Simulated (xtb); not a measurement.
xtb input (GFN2-xTB):

```bash
xtb mol.xyz --gfn 2 --sp --chrg 0 --uhf 2
```
mol.xyz:
```
4

Ta     0.03976536    -0.05345324    -0.14586399
O     -1.37772216    -0.95935198     0.30020135
O     -0.46897159     1.59327137    -0.38748859
F      1.31896428    -0.12991871     1.26070772
```

End of the output:

```
         :::::::::::::::::::::::::::::::::::::::::::::::::::::
         ::                     SUMMARY                     ::
         :::::::::::::::::::::::::::::::::::::::::::::::::::::
         :: total energy             -14.731993129241 Eh    ::
         :: gradient norm              0.051940308830 Eh/a0 ::
         :: HOMO-LUMO gap              2.356073473713 eV    ::
         ::.................................................::
         :: SCC energy               -14.765718025930 Eh    ::
         :: -> isotropic ES            0.069182937293 Eh    ::
         :: -> anisotropic ES         -0.000082800514 Eh    ::
         :: -> anisotropic XC         -0.001108576797 Eh    ::
         :: -> dispersion             -0.001892980477 Eh    ::
         :: repulsion energy           0.033724896689 Eh    ::
         :: add. restraining           0.000000000000 Eh    ::
         :: total charge               0.000000000000 e     ::
         :::::::::::::::::::::::::::::::::::::::::::::::::::::

           -------------------------------------------------
          |                Property Printout                |
           -------------------------------------------------

    * Orbital Energies and Occupations

         #    Occupation            Energy/Eh            Energy/eV
      -------------------------------------------------------------
         1        2.0000           -0.8456926             -23.0125
Note: The following floating-point exceptions are signalling: IEEE_DENORMAL
normal termination of xtb
         2        2.0000           -0.7368909             -20.0518
         3        2.0000           -0.7073281             -19.2474
         4        2.0000           -0.5582973             -15.1920
         5        2.0000           -0.5242214             -14.2648
         6        2.0000           -0.5231624             -14.2360
         7        2.0000           -0.5163712             -14.0512
         8        2.0000           -0.5099434             -13.8763
         9        2.0000           -0.5083567             -13.8331
        10        2.0000           -0.5013598             -13.6427
        11        1.9818           -0.4943071             -13.4508
        12        1.0182           -0.4867331             -13.2447
        13        1.0000           -0.3938489             -10.7172 (HOMO)
        14                         -0.3072648              -8.3611 (LUMO)
        15                         -0.2866545              -7.8003
        16                         -0.2157589              -5.8711
        17                         -0.2122582              -5.7758
        18                         -0.1706507              -4.6436
        19                          0.1595563               4.3417
        20                          0.4199149              11.4265
        21                          0.5149187              14.0117
      -------------------------------------------------------------
                  HL-Gap            0.0865841 Eh            2.3561 eV
             Fermi-level           -0.4205383 Eh          -11.4434 eV

     #   Z          covCN         q      C6AA      α(0)
     1  73 Ta       2.103     1.121   374.715    46.211
     2   8 O        0.722    -0.381    21.366     6.194
     3   8 O        0.722    -0.381    21.366     6.194
     4   9 F        0.659    -0.359    13.036     4.262

 Mol. C6AA /au·bohr⁶  :        986.823623
 Mol. C8AA /au·bohr⁸  :      96165.605445
 Mol. α(0) /au        :         62.860028

Wiberg/Mayer (AO) data.
largest (>0.10) Wiberg bond orders for each atom

 ---------------------------------------------------------------------------
     #   Z sym  total        # sym  WBO       # sym  WBO       # sym  WBO
 ---------------------------------------------------------------------------
     1  73 Ta   4.432 --     2 O    1.720     3 O    1.720     4 F    0.993
     2   8 O    2.131 --     1 Ta   1.720     3 O    0.340
     3   8 O    2.131 --     1 Ta   1.720     2 O    0.340
     4   9 F    1.136 --     1 Ta   0.993
 ---------------------------------------------------------------------------

Topologies differ in total number of bonds
Writing topology from bond orders to xtbtopo.mol

molecular dipole:
                 x           y           z       tot (Debye)
 q only:        0.520      -0.482      -1.101
   full:        1.201      -0.683      -0.949       4.261
molecular quadrupole (traceless):
                xx          xy          yy          xz          yz          zz
 q only:       -1.607      -0.857      -1.027      -2.757       2.210       2.634
  q+dip:       -1.314      -1.151      -1.097      -3.177       2.358       2.411
   full:       -0.121      -1.289      -0.951      -2.484       1.674       1.072

           -------------------------------------------------
          | TOTAL ENERGY              -14.731993129241 Eh   |
          | GRADIENT NORM               0.051940308830 Eh/α |
          | HOMO-LUMO GAP               2.356073473713 eV   |
           -------------------------------------------------

------------------------------------------------------------------------
------------------------------------------------------------------------
 total:
 SCF:
```
